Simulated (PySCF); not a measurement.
C₄H₉AlClN, singlet, at a GFN2-xTB geometry (such geometries of metal compounds can be far from the true shape), atoms displaced at random by about 0.03 Å a coordinate; B3LYP/STO-3G, gradient run with PySCF.

The PySCF input:
```python
from pyscf import gto, scf, dft

mol = gto.Mole()
mol.atom = '''
    Al    0.56744555   -0.89852317    0.00450042
    Cl    1.49453335    0.46447902   -1.21060660
    C     1.26696734   -1.01784344    1.89789878
    H     1.49869001   -0.03254571    2.40474686
    H     2.23387013   -1.53982058    1.92762808
    H     0.61536632   -1.56019894    2.58876032
    C    -0.50772712   -2.41873507   -0.78756226
    H    -1.14883528   -2.03999936   -1.62461180
    H    -1.11902100   -2.90411527   -0.17781344
    H     0.23185604   -3.07916628   -1.26740298
    C    -2.31297611    2.57530172    0.39063991
    C    -1.66090397    1.36373791    0.49637730
    N    -1.09782196    0.38510723    0.48822397
    H    -3.33814279    2.42560531    0.10406382
    H    -1.75945946    3.27717461   -0.31847102
    H    -2.29628807    3.07636821    1.40044408
'''
mol.basis = 'sto-3g'
mol.verbose = 4
mol.build()

mf = dft.RKS(mol)
mf.xc = 'b3lyp'
mf.kernel()
g = mf.nuc_grad_method()
grad = g.kernel()
```

The log (banner, timings and long lists left out):

```
PySCF version 2.14.0

[INPUT] verbose = 4
[INPUT] num. atoms = 16
[INPUT] num. electrons = 70
[INPUT] charge = 0
[INPUT] spin (= nelec alpha-beta = 2S) = 0
[INPUT] symmetry False subgroup None
[INPUT] Mole.unit = angstrom
[INPUT] Symbol           X                Y                Z      unit          X                Y                Z       unit  Magmom
[INPUT]  1 Al     0.567445550000  -0.898523170000   0.004500420000 AA    1.072316680103  -1.697962707876   0.008504561246 Bohr   0.0
[INPUT]  2 Cl     1.494533350000   0.464479020000  -1.210606600000 AA    2.824258715529   0.877738138406  -2.287714918591 Bohr   0.0
[INPUT]  3 C      1.266967340000  -1.017843440000   1.897898780000 AA    2.394221281369  -1.923445339285   3.586508906346 Bohr   0.0
[INPUT]  4 H      1.498690010000  -0.032545710000   2.404746860000 AA    2.832113664522  -0.061502478430   4.544312964308 Bohr   0.0
[INPUT]  5 H      2.233870130000  -1.539820580000   1.927628080000 AA    4.221402743547  -2.909839177169   3.642689141221 Bohr   0.0
[INPUT]  6 H      0.615366320000  -1.560198940000   2.588760320000 AA    1.162873811081  -2.948348696437   4.892048006941 Bohr   0.0
[INPUT]  7 C     -0.507727120000  -2.418735070000  -0.787562260000 AA   -0.959465202814  -4.570746850181  -1.488276977444 Bohr   0.0
[INPUT]  8 H     -1.148835280000  -2.039999360000  -1.624611800000 AA   -2.170984041438  -3.855040084688  -3.070071360737 Bohr   0.0
[INPUT]  9 H     -1.119021000000  -2.904115270000  -0.177813440000 AA   -2.114643217637  -5.487982494467  -0.336018702867 Bohr   0.0
[INPUT] 10 H      0.231856040000  -3.079166280000  -1.267402980000 AA    0.438144415926  -5.818780961196  -2.395044521658 Bohr   0.0
[INPUT] 11 C     -2.312976110000   2.575301720000   0.390639910000 AA   -4.370891380562   4.866614938921   0.738202443225 Bohr   0.0
[INPUT] 12 C     -1.660903970000   1.363737910000   0.496377300000 AA   -3.138653622503   2.577091155587   0.938017151451 Bohr   0.0
[INPUT] 13 N     -1.097821960000   0.385107230000   0.488223970000 AA   -2.074582837933   0.727747193290   0.922609590748 Bohr   0.0
[INPUT] 14 H     -3.338142790000   2.425605310000   0.104063820000 AA   -6.308175637792   4.583729722191   0.196652119276 Bohr   0.0
[INPUT] 15 H     -1.759459460000   3.277174610000  -0.318471020000 AA   -3.324896506675   6.192962475278  -0.601823006411 Bohr   0.0
[INPUT] 16 H     -2.296288070000   3.076368210000   1.400444080000 AA   -4.339355555406   5.813493375218   2.646455763968 Bohr   0.0

nuclear repulsion = 398.864922848009
number of shells = 34
number of NR pGTOs = 156
number of NR cGTOs = 52
basis = sto-3g
ecp = {}

******** <class 'pyscf.dft.rks.RKS'> ********
method = RKS
initial guess = minao
damping factor = 0
level_shift factor = 0
DIIS = <class 'pyscf.scf.diis.CDIIS'>
diis_start_cycle = 1
diis_space = 8
diis_damp = 0
SCF conv_tol = 1e-09
SCF conv_tol_grad = None
SCF max_cycles = 50
direct_scf = True
direct_scf_tol = 1e-13
XC library pyscf.dft.libxc version 7.1.2
    S. Lehtola, C. Steigemann, M. J. T. Oliveira, and M. A. L. Marques,  SoftwareX 7, 1–5 (2018)
XC functionals = b3lyp
    P. J. Stephens, F. J. Devlin, C. F. Chabalowski, and M. J. Frisch,  J. Phys. Chem. 98, 11623 (1994)
radial grids:
    Treutler-Ahlrichs [JCP 102, 346 (1995); DOI:10.1063/1.469408] (M4) radial grids

becke partition: Becke, JCP 88, 2547 (1988); DOI:10.1063/1.454033
pruning grids: <function nwchem_prune>
grids dens level: 3
symmetrized grids: False
atomic radii adjust function: <function treutler_atomic_radii_adjust>
small_rho_cutoff = 0
Set gradient conv threshold to 3.16228e-05
Initial guess from minao.
tot grids = 196712
init E= -904.815974530513
  HOMO = -0.339197634225646  LUMO = -0.029287845921575  gap/eV = 8.43307
cycle= 1 E= -904.615250300148  delta_E= 0.201  |g|= 0.695  |ddm|= 4.85
  HOMO = -0.0931971409064054  LUMO = 0.0841155666725865  gap/eV = 4.82492
cycle= 2 E= -904.299086675431  delta_E= 0.316  |g|= 1.31  |ddm|= 2.13
  HOMO = -0.143436090664915  LUMO = 0.0496723910809425  gap/eV = 5.25475
cycle= 3 E= -904.755509199806  delta_E= -0.456  |g|= 0.223  |ddm|=  1.4
  HOMO = -0.160145323065831  LUMO = 0.0558545467281698  gap/eV = 5.87766
cycle= 4 E= -904.769501707934  delta_E= -0.014  |g|= 0.0269  |ddm|= 0.288
  HOMO = -0.162246073291222  LUMO = 0.056571154523073  gap/eV = 5.95432
cycle= 5 E= -904.769730835192  delta_E= -0.000229  |g|= 0.00503  |ddm|= 0.0486
  HOMO = -0.162872588877168  LUMO = 0.0567819151376839  gap/eV = 5.97710
cycle= 6 E= -904.769740960492  delta_E= -1.01e-05  |g|= 0.000827  |ddm|= 0.0104
  HOMO = -0.162696082618544  LUMO = 0.0569062524108899  gap/eV = 5.97568
cycle= 7 E= -904.769741170413  delta_E= -2.1e-07  |g|= 0.000266  |ddm|= 0.0014
  HOMO = -0.16268929758871  LUMO = 0.0569020087163397  gap/eV = 5.97538
cycle= 8 E= -904.769741189519  delta_E= -1.91e-08  |g|= 8.67e-05  |ddm|= 0.00039
  HOMO = -0.162691727201326  LUMO = 0.0568954355587676  gap/eV = 5.97527
cycle= 9 E= -904.769741191589  delta_E= -2.07e-09  |g|= 1.38e-05  |ddm|= 0.000104
  HOMO = -0.16269203918656  LUMO = 0.0568950956820037  gap/eV = 5.97527
cycle= 10 E= -904.769741191638  delta_E= -4.91e-11  |g|= 3.61e-06  |ddm|= 1.61e-05
  HOMO = -0.162691977687901  LUMO = 0.0568950559210415  gap/eV = 5.97527
Extra cycle  E= -904.769741191628  delta_E= 9.55e-12  |g|= 7.18e-06  |ddm|= 1.04e-05
converged SCF energy = -904.769741191628

******** <class 'pyscf.grad.rks.Gradients'> for <class 'pyscf.dft.rks.RKS'> ********
unit = Eh/Bohr
grid_response = False
--------------- RKS gradients ---------------
         x                y                z
0 Al     0.0449662582     0.0397170804    -0.0560807541
1 Cl    -0.0128582038    -0.0164175903     0.0188404394
2 C    -0.0091006296    -0.0221327249     0.0182221877
3 H     0.0100405285     0.0154523571     0.0156002332
4 H    -0.0002307244     0.0043275264     0.0025859077
5 H     0.0064356294     0.0029822021     0.0014393211
6 C    -0.0846184236    -0.0948958808     0.0833693813
7 H    -0.0107144193     0.0030257251    -0.0111087744
8 H     0.0590082823     0.0572457629    -0.0736480157
9 H     0.0082634339     0.0073891409    -0.0049368933
10 C     0.0077016884    -0.1050933993    -0.0147423631
11 C     0.0423194242    -0.0713413278     0.0023045758
12 N    -0.1042185645     0.1607827339     0.0047072570
13 H     0.0239302505    -0.0020248560     0.0110296849
14 H     0.0153627923     0.0172936350    -0.0108377412
15 H     0.0037304858     0.0036846491     0.0132771930
----------------------------------------------
```
